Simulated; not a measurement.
A set of 12 reactions (hydrogenolysis), with CCSD(T)/CBS values in kJ/mol:

| reaction | ΔE |
| --- | --- |
| `B[SiH]1[C@@H](F)[C@@H]1F` + H₂ → `F[C@H]1[SiH2][C@@H]1F` + BH₃ | -12.3 |
| `F[B]1[SiH2][GeH2]1` + H₂ → `[BH]1[SiH2][GeH2]1` + H–F | 57.2 |
| `CB[TeH]` + H₂ → `B[TeH]` + CH₄ | -19.5 |
| `C[O][Ge][S]C` + H₂ → `C[O][GeH]` + CH₃SH | 94.4 |
| `[CH3][GeH]([CH3])[Cl]` + H₂ → `[CH3][GeH2][Cl]` + CH₄ | -26.3 |
| `OC1=CNC1` + H₂ → `C1=CNC1` + H₂O | -96.3 |
| `C[B]1[AlH][CH]1F` + H₂ → `C[B]1[CH2][AlH]1` + H–F | -126.3 |
| `[OH][SnH]([Cl])[SiH2]F` + H₂ → `[OH][SnH2][Cl]` + `F[SiH3]` | 0.6 |
| `[F][Al]([F])[O][SiH3]` + H₂ → `[F][AlH][O][SiH3]` + H–F | 153.5 |
| `O[Si@@H](Cl)N[Si@@H](O)Cl` + H₂ → `O[SiH2]N[SiH](O)Cl` + HCl | 99.1 |
| `Cl[SiH2][SiH2][GeH3]` + H₂ → `[SiH3][SiH2]Cl` + GeH₄ | 6.1 |
| `CB(F)CCl` + H₂ → `CBF` + `CCl` | -15.5 |

Program: an electronic-structure code. Geometries: PBE0-D4/def2-TZVP. ΔE: electronic, gas phase. CCSD(T)/CBS adds triple-zeta CCSD(T) − MP2 to the extrapolated MP2 energy (def2 sets, frozen cores). This one scheme is used for every species. Functionals use def2-TZVPP. B3LYP here is the variant with VWN-RPA as its local correlation; programs differ in this. Elements past krypton have def2 core potentials. For Ge, Sn, Te outer-core shells are correlated without core-valence functions, which leaves a few kJ/mol of doubt a bond. Scalar relativity is left out up to krypton. Each species was taken in one conformer, which may not be the lowest. Close contacts that the SMILES don't draw, and that count in the energies: H···Al 1.97 Å in `C[B]1[AlH][CH]1F`; H···Al 1.95 Å in `C[B]1[CH2][AlH]1`.

**Question.** Give the mean, mean absolute and largest difference (level minus CCSD(T)/CBS, kJ/mol) for: r2SCAN-D4, B3LYP-D4, ωB97X-V, B2PLYP, B3LYP, HF/def2-TZVPP, MP2/def2-TZVPP, SCS-MP2/def2-TZVPP, CCSD/def2-TZVPP, CCSD(T)/def2-TZVPP, HF/def2-QZVPP, HF/CBS(def2), MP2/CBS(def2), CCSD/CBS(def2). (Estimate.)

**Answer.** The calculation gave: 
| level | mean | mean absolute | largest |
| --- | --- | --- | --- |
| r2SCAN-D4 | 8.7 | 9.1 | 20.5 |
| B3LYP-D4 | 3.3 | 5.2 | 18.9 |
| ωB97X-V | 0.2 | 7.0 | 17.6 |
| B2PLYP | -2.3 | 6.3 | 10.7 |
| B3LYP | -4.2 | 10.1 | 17.3 |
| HF/def2-TZVPP | -19.6 | 21.5 | -40.7 |
| MP2/def2-TZVPP | 1.5 | 3.8 | 7.8 |
| SCS-MP2/def2-TZVPP | -3.2 | 4.6 | -11.2 |
| CCSD/def2-TZVPP | -6.2 | 6.5 | -14.9 |
| CCSD(T)/def2-TZVPP | -1.7 | 3.2 | -8.0 |
| HF/def2-QZVPP | -19.9 | 21.8 | -41.5 |
| HF/CBS(def2) | -19.9 | 21.8 | -41.6 |
| MP2/CBS(def2) | 3.2 | 5.8 | 13.5 |
| CCSD/CBS(def2) | -4.4 | 4.5 | -9.1 |

The largest T1 diagnostic in the set is 0.016, for `B[SiH]1[C@@H](F)[C@@H]1F` (customary mark 0.02).

CCSD(T)/CBS is a level of theory with its own doubt, and the functionals carry their triple-zeta basis error, so these figures describe this set and don't rank the functionals.

Wall-clock times of runs on species here (2 to 12 atoms): PBE0-D4/def2-TZVPP single point (34 runs), 0.05 to 5 s each on 2 to 4 threads, plus one NVIDIA H100 GPU for 2 of the runs; r2SCAN-D4/def2-TZVPP single point (34 runs), 0.2 to 8.5 s each on 2 to 4 threads, plus one NVIDIA H100 GPU for 2 of the runs; wB97X-V/def2-TZVPP single point (34 runs), 0.15 to 14 s each on 2 to 4 threads, plus one NVIDIA H100 GPU for 2 of the runs; PBE0-D4/def2-TZVP relaxation (34 runs), 0.15 to 62 s each on 2 to 4 threads, plus one NVIDIA H100 GPU for 2 of the runs; MP2/def2-QZVPP single point (21 runs), 4 to 40 s each on 2 to 4 threads, plus one NVIDIA H100 GPU for 2 of the runs; PBE0-D4/def2-TZVP vibrational analysis (28 runs), 0.15 s to 3.5 min each on 2 to 4 threads. They ran on various AMD EPYC, Arm Neoverse and Intel Xeon processors (where recorded). Some hosts and some GPUs were shared, so the times are rough. The program was a development build.
